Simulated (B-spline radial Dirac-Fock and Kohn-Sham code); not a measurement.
# Form factor and incoherent scattering function of Cm⁹¹⁺

System: the Cm⁹¹⁺ ion, [He] 2s2 2p1.

The run's input, task.json:

```json
{"items": [{
  "Z": 96,
  "q": 91,
  "cfg": [[1, 0, 2], [2, 0, 2], [2, 1, 1]],
  "A": 247,
  "rrms": 5.8153,
  "do": ["scatter"],
  "s": [0.0, 0.05, 0.1, 0.15, 0.2, 0.25, 0.3, 0.35, 0.4, 0.45, 0.5, 0.6, 0.7, 0.8, 0.9, 1.0, 1.1, 1.2, 1.4, 1.6, 1.8, 2.0, 2.5, 3.0, 3.5, 4.0, 5.0, 6.0],
  "pz": [0, 0.1, 0.15, 0.21, 0.31, 0.45, 0.65, 0.94, 1.4, 2.0, 2.9, 4.2, 6.1, 8.9, 13.0, 19.0, 27.0, 39.0, 57.0, 83.0, 120.0],
  "hv_scatter": [1000, 2000, 5000, 8047.8, 17479.3, 20000, 30000, 100000]
}]}
```

Launch: `python xray_run.py task.json out`

Level of theory: relativistic Hartree-Fock (Dirac-Fock) wave functions, averaged over the configuration; an atomic code on a B-spline grid. f₀ is the Fourier transform of the spherical electron density, S the Waller-Hartree incoherent function, and s = sin θ/λ.

| s (Å⁻¹) | f₀ | S |
| --- | --- | --- |
| 0 | 5.000 | 0.000 |
| 0.05 | 5.000 | 0.000 |
| 0.1 | 4.999 | 0.001 |
| 0.15 | 4.998 | 0.003 |
| 0.2 | 4.997 | 0.005 |
| 0.25 | 4.996 | 0.007 |
| 0.3 | 4.994 | 0.011 |
| 0.35 | 4.991 | 0.014 |
| 0.4 | 4.989 | 0.019 |
| 0.45 | 4.986 | 0.024 |
| 0.5 | 4.982 | 0.029 |
| 0.6 | 4.975 | 0.042 |
| 0.7 | 4.965 | 0.057 |
| 0.8 | 4.955 | 0.075 |
| 0.9 | 4.943 | 0.094 |
| 1 | 4.930 | 0.116 |
| 1.1 | 4.916 | 0.140 |
| 1.2 | 4.900 | 0.165 |
| 1.4 | 4.864 | 0.223 |
| 1.6 | 4.824 | 0.288 |
| 1.8 | 4.779 | 0.359 |
| 2 | 4.730 | 0.437 |
| 2.5 | 4.588 | 0.655 |
| 3 | 4.426 | 0.896 |
| 3.5 | 4.246 | 1.151 |
| 4 | 4.054 | 1.409 |
| 5 | 3.655 | 1.902 |
| 6 | 3.261 | 2.331 |

f₀ starts at the number of electrons, 5. The sum of ⟨r²⟩ over the electrons is 0.009612 bohr².

Values without a named source are computed, but for edge energies of neutral atoms, which are taken from tables.
